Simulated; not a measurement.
Species: Hf47+. Configuration: [Ar] 3d7 (the NIST ground configuration).

All-electron calculation, Dirac Kohn-Sham, exchange-only PBE, spin-unpolarised, spherical densities, point nucleus; open shells fill j = l - 1/2 first. Program: a radial shooting solver on a logarithmic mesh with Libxc functionals.

Energy parts (eV):
part                  energy
total             -363355.73
kinetic            411284.72
electron-nucleus  -830344.69
Hartree             61441.55
exchange            -5737.31

Orbitals (lengths in bohr, moments of r in powers of bohr; r(max) is where P^2 peaks):
orbital,occ.,eigenvalue (eV),r(max),<r>
1s1/2,2,-67867.08,0.01190,0.01898
2s1/2,2,-13747.06,0.06812,0.07945
2p1/2,2,-13262.48,0.05081,0.06585
2p3/2,4,-12060.97,0.05739,0.07348
3s1/2,2,-4921.887,0.1885,0.2010
3p1/2,2,-4718.699,0.1762,0.1903
3p3/2,4,-4438.046,0.1889,0.2030
3d3/2,4,-4115.036,0.1469,0.1762
3d5/2,3,-4051.687,0.1504,0.1801

The highest occupied level is 3d5/2 at -4051.7 eV. For comparison, the ionisation energy in NIST's Atomic Spectra Database is 4118 eV (theoretical). In exact Kohn-Sham theory the highest level is minus the ionisation energy, but local and semilocal functionals leave it too shallow, through self-interaction and a potential that decays too fast; potentials with the right tail come closer. The density falls to 0.001 e/bohr^3 at r = 0.65 bohr.

Beside tabulated values, note that spin-unpolarised runs miss the spin-polarisation part of the exchange energy of open shells.

Time and hardware: the calculation behind this took 0.06 s on one thread (processor not recorded).
